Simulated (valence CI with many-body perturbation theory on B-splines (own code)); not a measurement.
## Level structure of Ts CIII

Level of theory: valence CI with perturbative core correlation (CI+MBPT): five valence electrons over a frozen Dirac-Fock core [Ne], a basis of 11 s, 11 p, 10 d, 8 f, 5 g, 2 h functions for each j, with the one-electron correlation potential Σ1 (screened to all orders), the two-electron term Σ2, the three-electron term Σ3, Breit, model QED; selected single and double excitations, second order for the rest, scaled by the run's own slope (own B-spline code, finite nucleus).

The last digits are not significant, and no measured levels were compared; by estimate large intervals hold to a few tenths of a per cent, small ones and those within an open d or f shell to about a per cent. Among the levels kept, up to 4300 cm⁻¹ of a level comes from second order outside the variational space, and about a tenth of that is noise between levels of different J, which matters for small intervals. The start configuration was taken from a lighter ion of the sequence.

Levels 91 to 135 of 200, with energies above the lowest level, (3s^2 3p1/2^2 3p3/2) J=3/2. "Leading %" is the weight of the configuration and term that name the level; weights of strongly mixed levels are sums over their largest components and can fall short, so below about 35 % the name and the second component can differ from the true leading terms, or belong to a minority configuration. In the jj column 3d3/2^4 stands for four electrons in 3d with j = 3/2. Lifetimes count E1, E2, E3, M1 and M2 decay at the calculated energies, and are blank where another channel may lead or the interval is too uncertain; long ones can be off by a factor of two.

```tsv
No.	Configuration	Term	J	E (eV)	Leading %	Lifetime	g	Leading jj
91	3p⁵	²P°	3/2	8455.3	44	5.01 fs	1.236	3s 3p1/2 3p3/2^2 3d3/2 (52 %)
92	3s²3p²4d	²D	5/2	8458.1	38	1.26 fs	1.181	3s^2 3p1/2^2 4d5/2 (100 %)
93	3s3p³3d	⁴F°	3/2	8473.0	46	4.47 fs	0.798	3s 3p1/2 3p3/2^2 3d3/2 (85 %)
94	3s3p³3d	²F°	7/2	8490.0	31	4.29 fs	1.108	3s 3p1/2 3p3/2^2 3d3/2 (87 %)
95	3s3p³3d	⁴D°	1/2	8495.0	50	4.32 fs	0.473	3s 3p1/2 3p3/2^2 3d3/2 (83 %)
96	3s3p³3d	⁴D°	5/2	8496.1	22	3.54 fs	1.192	3s 3p1/2 3p3/2^2 3d3/2 (96 %)
97	3s3p³3d	⁴F°	3/2	8511.3	34	2.64 fs	0.830	3s 3p1/2 3p3/2^2 3d3/2 (95 %)
98	3s3p³3d	²G°	7/2	8515.4	51	2.41 fs	1.069	3s 3p1/2 3p3/2^2 3d3/2 (99 %)
99	3s3p³3d	²F°	5/2	8517.6	32	2.34 fs	1.017	3s 3p1/2 3p3/2^2 3d3/2 (99 %)
100	3s3p³3d	⁴P°	3/2	8519.6	32	2.16 fs	1.432	3s 3p1/2 3p3/2^2 3d3/2 (89 %)
101	3s3p³3d	²F°	5/2	8521.8	30	3.16 fs	1.037	3s 3p1/2 3p3/2^2 3d3/2 (96 %)
102	3s3p³3d	²D°	5/2	8557.3	13	2.15 fs	1.008	3s 3p1/2 3p3/2^2 3d3/2 (72 %)
103	3s3p³3d	²P°	3/2	8564.5	17	2.53 fs	1.179	3s 3p1/2 3p3/2^2 3d3/2 (79 %)
104	3s3p³3d	⁴D°	1/2	8568.3	51	2.03 fs	0.385	3s 3p1/2 3p3/2^2 3d3/2 (95 %)
105	3s²3p²4f	²F°	5/2	8571.1	43	549 as	0.837	3s^2 3p1/2^2 4f5/2 (100 %)
106	3p⁵	²P°	3/2	8574.7	18	1.57 fs	1.049	3s 3p1/2 3p3/2^2 3d3/2 (45 %)
107	3s3p³3d	²P°	1/2	8579.2	31	1.44 fs	1.221	3s 3p1/2 3p3/2^2 3d3/2 (86 %)
108	3s²3p3d²	²G°	7/2	8627.2	31	1.68 fs	0.999	3s^2 3p3/2 3d3/2^2 (86 %)
109	3s²3p3d²	⁴F°	5/2	8646.1	20	1.22 fs	0.978	3s^2 3p3/2 3d3/2^2 (64 %)
110	3s²3p3d²	⁴D°	1/2	8651.3	44	1.21 fs	0.412	3s^2 3p3/2 3d3/2^2 (64 %)
111	3s²3p3d²	⁴D°	3/2	8658.5	16	1.16 fs	0.992	3s^2 3p3/2 3d3/2^2 (58 %)
112	3s²3p3d²	²P°	3/2	8689.3	26	1.15 fs	1.267	3s^2 3p3/2 3d3/2^2 (69 %)
113	3s²3p²4f	²F°	7/2	8693.0	38	589 as	1.125	3s^2 3p1/2^2 4f7/2 (100 %)
114	3s²3p²3d	²F	7/2	8783.6	50	812 fs	1.218	3s^2 3p3/2^2 3d5/2 (99 %)
115	3s²3p²3d	⁴F	9/2	8785.1	66	861 fs	1.222	3s^2 3p3/2^2 3d5/2 (99 %)
116	3s3p²3d²	⁶F	3/2	8799.0	14	29.7 fs	0.924	3s 3p1/2 3p3/2 3d3/2^2 (69 %)
117	3s²3p²3d	²P	1/2	8807.1	64	273 fs	1.026	3s^2 3p3/2^2 3d5/2 (99 %)
118	3s3p²3d²	⁶F	1/2	8818.8	44	18.5 fs	0.067	3s 3p1/2 3p3/2 3d3/2^2 (89 %)
119	3s3p²3d²	⁶G	5/2	8823.5	20	21.1 fs	0.991	3s 3p1/2 3p3/2 3d3/2^2 (83 %)
120	3s²3p²3d	²D	5/2	8840.3	72	889 fs	1.178	3s^2 3p3/2^2 3d5/2 (99 %)
121	3s3p²3d²	⁴G	7/2	8847.2	20	7.32 fs	0.998	3s 3p1/2 3p3/2 3d3/2^2 (94 %)
122	3s²3p²3d	²P	3/2	8855.3	45	72.6 fs	1.178	3s^2 3p3/2^2 3d5/2 (96 %)
123	3p⁴3d	⁴D	3/2	8857.6	14	5.14 fs	1.018	3s 3p1/2 3p3/2 3d3/2^2 (53 %)
124	3p⁴3d	²F	7/2	8858.5	24	5.03 fs	1.062	3p1/2^2 3p3/2^2 3d3/2 (70 %)
125	3s²3p²3d	²D	5/2	8863.2	51	87.1 fs	1.186	3s^2 3p3/2^2 3d5/2 (98 %)
126	3p⁴3d	⁴P	1/2	8864.6	36	5.16 fs	1.493	3p1/2^2 3p3/2^2 3d3/2 (68 %)
127	3s3p²3d²	²G	9/2	8870.8	27	15.4 fs	1.064	3s 3p1/2 3p3/2 3d3/2^2 (99 %)
128	3p⁴3d	⁴D	5/2	8873.4	21	3.12 fs	1.046	3p1/2^2 3p3/2^2 3d3/2 (69 %)
129	3p⁴3d	²D	3/2	8889.7	34	5.03 fs	0.835	3p1/2^2 3p3/2^2 3d3/2 (53 %)
130	3s3p²3d²	⁴G	5/2	8918.7	33	2.41 fs	0.872	3s 3p1/2 3p3/2 3d3/2^2 (96 %)
131	3s3p²3d²	⁴F	3/2	8920.0	15	2.87 fs	0.947	3s 3p1/2 3p3/2 3d3/2^2 (84 %)
132	3s3p²3d²	²G	7/2	8926.4	29	2.43 fs	0.915	3s 3p1/2 3p3/2 3d3/2^2 (93 %)
133	3s3p²3d²	⁴P	3/2	8932.5	18	2.64 fs	1.335	3s 3p1/2 3p3/2 3d3/2^2 (69 %)
134	3s3p²3d²	⁴D	5/2	8940.9	18	2.61 fs	1.182	3s 3p1/2 3p3/2 3d3/2^2 (99 %)
135	3s3p²3d²	⁴D	3/2	8944.6	25	2.13 fs	1.190	3s 3p1/2 3p3/2 3d3/2^2 (96 %)
```

Where two levels of one J and parity lie close, their mixing, g and order are uncertain.

Time and hardware: the calculation behind this needed 3.9 min on one thread of Intel Xeon Platinum 8259CL (Skylake/Cascade Lake). The host was shared, so the time is rough.
